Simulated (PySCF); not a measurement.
Compound: fac-W(AsH3)3(CO)3, C3H9As3O3W (singlet state).
Bonds: W1–As2, W1–C6, W1–As8, W1–C12, W1–As14, W1–C18, C6–O7, C12–O13, C18–O19. Hydrogens: H3, H4, H5 on As2; H9, H10, H11 on As8; H15, H16, H17 on As14.

The calculation used PBE0-D3(BJ)/def2-SVP geometry optimisation, gas phase, def2 core potentials past Kr (PySCF 2.14.0).

List the bond lengths and angles at this level.

```tsv
bond	length (pm)
W1–As2, W1–As8, W1–As14	259.3
W1–C6, W1–C12, W1–C18	199.1
As2–H3 and 8 like bonds	151.9
C6–O7, C12–O13, C18–O19	115.6
```

Bonds in one row agree within 1 pm and their mean is given. A selection of angles:
```tsv
angle	degrees
As2–W1–C6	179.3
As2–W1–As8	90.8
As2–W1–C12	89.9
C6–W1–C12	90.0
W1–C6–O7	179.6
```

All 3 C–W bonds measure 1.991 to 1.992 Å. All 3 As–W bonds measure 2.593 Å. All 3 C–O bonds measure 1.156 Å. W1 (tungsten bonded to 3 As and 3 C) is octahedral (the three widest angles are 179.3°, 179.3° and 179.2°, the others run from 89.4° to 90.8°). As2 (arsenic bonded to W and 3 H) has angles from 95.7° to 121.5°.

Point group: near C3v, missed by 0.17 Å at most; the miss may be what the optimiser left on a soft mode (C3 holds within 0.08 Å). No frequency check.

Run time: the PBE0-D3(BJ)/def2-SVP geometry optimisation behind this (19 atoms in its input) needed 3.4 min of wall time on 2 threads of AMD EPYC 9R45, with a peak memory of 2.4 GiB. The host was shared with other jobs.
